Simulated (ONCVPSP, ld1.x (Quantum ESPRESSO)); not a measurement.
Hardness and transferability of assorted potentials

Generated with ld1.x 7.5 (TM, RRKJ, ultrasoft, PAW), atompaw 4.2 or ONCVPSP 4.0.1. The cutoff is in Ry: for ld1.x and atompaw files where the sum of valence levels is converged to 10 mRy in a Bessel basis, for ONCV files where the hardest occupied wave has 1 mHa per electron of residual kinetic energy. The error is the largest all-electron minus pseudo excitation energy over each file’s own test configurations (ionisations up to +4, promotions, holes and added fractions of an electron), all of which were solved. The labels leave out finer settings (local radius, basis sizes, second energies), which also bear on the numbers. Spin-polarised tests are not counted. The rows are a selection from randomly drawn settings: files with unsolved tests, undetermined cutoffs or missed reference levels are left out.

A true bound ghost makes a file unfit for plane-wave use even where its test errors are small: the radial tests pick states by their node count and pass the ghost by.

```csv
element,potential,cutoff (Ry),largest error (meV),bound ghosts
Ar,"ONCV, PBE, scalar-relativistic, rc 1.15/0.95/0.95 (spd), local smoothed, core correction no, reference 3s2 3p4, qcut 6.5/8.5/11.7, projectors 2/2/1",264,+10,p
Te,"ONCV, Wu-Cohen, scalar-relativistic, rc 1.40/1.30/0.85 (spd), local d, core correction yes, reference 4s2 4p6 4d10 5s1.75 5p4.25, qcut 7.7/9.5/10.8, projectors 2/2/0",111,-686,none
I,"ONCV, LDA (Perdew-Wang 92), scalar-relativistic, rc 1.50/2.20/1.45 (spd), local smoothed, core correction yes, reference 4d10 5s2 5p5, qcut 4.7/3.5/8.5, projectors 1/3/2",89,+10,"s, p, d"
Cs,"ONCV, PBE, scalar-relativistic, rc 2.95/3.60/2.70 (spd), local smoothed, core correction yes, reference 5s2 5p6 6s0.5 6p0.5, qcut 5/4.5/3.2, projectors 3/2/2",13,-0.8,none
Pr,"ONCV, PBE, scalar-relativistic, rc 2.85/2.85/3.90 (spd), local smoothed, core correction yes, reference 5s2 5p6 5d1 6s1.75, qcut 4.3/4.5/4.4, projectors 2/1/1",12,-46,none
Po,"ONCV, PBE, scalar-relativistic, rc 1.75/2.50 (sp), local smoothed, core correction yes, reference 6s2 6p4, qcut 3.2/3.2, projectors 2/2",45,-194,"s, p"
Ra,"ONCV, PBE, scalar-relativistic, rc 2.80/3.35/3.50 (spd), local smoothed, core correction yes, reference 6s2 6p6 7s2, qcut 5.5/4.5/3.2, projectors 3/3/1",20,+2.2,none
Md,"ONCV, LDA (Perdew-Wang 92), non-relativistic, rc 2.70/2.80/0.95/0.90 (spdf), local smoothed, core correction yes, reference 5d10 5f13 6s2 6p6 7s1.5, qcut 3.7/4/20.2/13.2, projectors 2/2/3/3",428,-1.4,"s, p, f"
```

(1) Fill in the row for Xe: RRKJ, LDA (PZ), fully relativistic, rc 1.25/1.45 (sp), local s, core correction no, reference 5s2 5p5.5.

(2) Fill in the row for F: ONCV, PBEsol, scalar-relativistic, rc 0.85/1.25 (sp), local smoothed, core correction yes, reference 2s2 2p5, qcut 8.2/9.8, projectors 2/2.

## Answers

(1) cutoff 140 Ry, largest error +216 meV, bound ghosts: p3/2, p1/2, d.

(2) cutoff 77 Ry, largest error +683 meV, bound ghosts: none.

Cost: 10 timed runs behind this took 1.8 to 8 s of wall time each (median 3.6 s), on one thread (processor not recorded).
